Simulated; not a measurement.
Results of a calculation; reference values are marked as such.
Isoelectronic series with 55 electrons, all held in the configuration [Xe] 6s1, which need not be the ground one along the series. Code: a radial shooting solver on a logarithmic mesh with Libxc functionals. Model: scalar-relativistic Kohn-Sham, r2SCAN, spin-polarised, spherical densities, finite nucleus; open shells are filled with parallel spins first (spin-orbit coupling, left out, can overturn this in heavy ions); meta-GGA in the generalised Kohn-Sham scheme; Fermi nuclear charge, rms radius of each element as measured or else 0.836 A^(1/3) + 0.57 fm. Total energies (hartree) and mean radii <r> (bohr):

ion    E (hartree)   6s up  5p down   5p up  5s down
Cs      -7787.6531   5.685    2.080   2.089    1.754
Ce3+    -8859.3711   3.288    1.653   1.661    1.473
Pm6+   -10011.0030   2.543    1.400   1.404    1.278
Gd9+   -11243.8840   2.119    1.224   1.227    1.132
Ho12+  -12559.7447   1.832    1.092   1.094    1.019
Yb15+  -13960.4278   1.621   0.9875  0.9892   0.9267
Ta18+  -15448.1437   1.457   0.9027  0.9041   0.8501
Os21+  -17025.2510   1.324   0.8320  0.8332   0.7852
Au24+  -18694.4932   1.215   0.7718  0.7729   0.7292
Pb27+  -20458.7844   1.122   0.7200  0.7209   0.6804
At30+  -22321.5736   1.042   0.6747  0.6755   0.6372
Ra33+  -24286.1667  0.9722   0.6347  0.6355   0.5988
Pa36+  -26357.7670  0.9107   0.5991  0.5998   0.5642
Pu39+  -28539.5989  0.8560   0.5672  0.5679   0.5329
Bk42+  -30839.4939  0.8069   0.5384  0.5391   0.5044

Timing: 15 timed runs behind this took 0.21 to 0.27 s of wall time each (median 0.22 s), on one thread (processor not recorded).
